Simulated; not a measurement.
Numerical settings for neutral hassium, [Rn] 5f14 6d6 7s2. Calculated with a radial shooting solver on a logarithmic mesh with Libxc functionals: Dirac Kohn-Sham, PBE, spin-unpolarised, spherical densities, point nucleus; open shells fill j = l - 1/2 first. The defaults (mesh step 0.008 in ln r, mesh end at 40 bohr or more with all orbitals vanishing there, Anderson mixing 0.5 over 9 steps, residual threshold near 1e-9 with the energy settled to 1e-9 hartree or 1e-11 of itself, here a cap of 96 iterations) give E = -42964.994 hartree and 6d5/2 at -4.122 eV in 15 iterations. Run on one thread of a shared host, so times are rough (Arm Neoverse N1): 0.32 s of CPU time, 0.32 s wall, 15 iterations on 2728 mesh points. Changes against that run (0 stands for a change within the tolerance of the run):

setting,iterations,converged,E (mhartree),e(6d5/2) (meV),CPU (s)
mesh step in ln r 0.12,4,no,diverged,-,0.02
mesh step in ln r 0.05,15,yes,+0.939,-0.0436,0.08
mesh step in ln r 0.003,15,yes,0,0,0.8
mesh end (bohr) 8,15,yes,+2.2,+116,0.29
mesh end (bohr) 5,15,yes,+132,+2.47e+03,0.28
residual threshold 0.01,10,yes,0,-2.09,0.25
residual threshold 1e-05,11,yes,0,-0.296,0.26
mixing 0.01,29,yes,0,0,0.57
"linear mixing, mixing 0.5",31,yes,0,0,0.5
"linear mixing, mixing 0.05",96,no,+0.0799,-22.5,1.6
mixing history 2,20,yes,0,0,0.37
iteration cap 2,2,no,+3.12e+03,-7.22e+03,0.07

Settings that end as converged yet miss the energy by more than 1 mhartree: mesh end (bohr) 8 (+0.0022 hartree); mesh end (bohr) 5 (+0.132 hartree). A mesh that ends early acts as a hard wall.
